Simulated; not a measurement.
Basis sets compared for InMe3 (C₃H₉In). The state is a singlet with charge 0. Geometry r2SCAN-D4/def2-SVP. The program on 4 threads of AMD EPYC 7R43 on a shared host; times are rough, and most runs start from earlier orbitals.

Cartesian coordinates in Å:
```
In -0.006 -0.002 -0.002
C 1.059 -0.131 -1.900
H 1.440 -1.144 -2.096
H 1.910 0.570 -1.898
H 0.394 0.165 -2.727
C -0.948 1.872 0.592
H -0.473 2.252 1.512
H -2.013 1.705 0.819
H -0.868 2.643 -0.188
C -0.117 -1.743 1.305
H -0.717 -1.550 2.207
H 0.897 -2.042 1.614
H -0.558 -2.594 0.762
```

In the def2 sets In takes a core potential; there is no spin–orbit coupling.

Binding counts from free atoms (In doublet, C triplet, H doublet) in the same basis, without a counterpoise term.

| level | functions | energy (Eh) | HOMO (eV) | LUMO (eV) | binding per atom (eV) | wall time |
| --- | --- | --- | --- | --- | --- | --- |
| PBE-D4/def2-SVP | 113 | -309.5781 | -5.77 | -1.52 | 3.61 | 1.2 s |
| PBE0-D4/def2-SVP | 113 | -309.6081 | -6.96 | -0.80 | 3.59 | 1.4 s |

Task: Estimate the rows for PBE-D4/def2-TZVP (with forces), PBE0-D4/def2-TZVP.

Result: 
```json
{"level": "PBE-D4/def2-TZVP (with forces)", "functions": "197", "energy (Eh)": "-309.7261", "HOMO (eV)": "-5.87", "LUMO (eV)": "-1.60", "binding per atom (eV)": "3.61", "wall time": "3 s"}
{"level": "PBE0-D4/def2-TZVP", "functions": "197", "energy (Eh)": "-309.7495", "HOMO (eV)": "-7.00", "LUMO (eV)": "-0.87", "binding per atom (eV)": "3.58", "wall time": "3.1 s"}
```
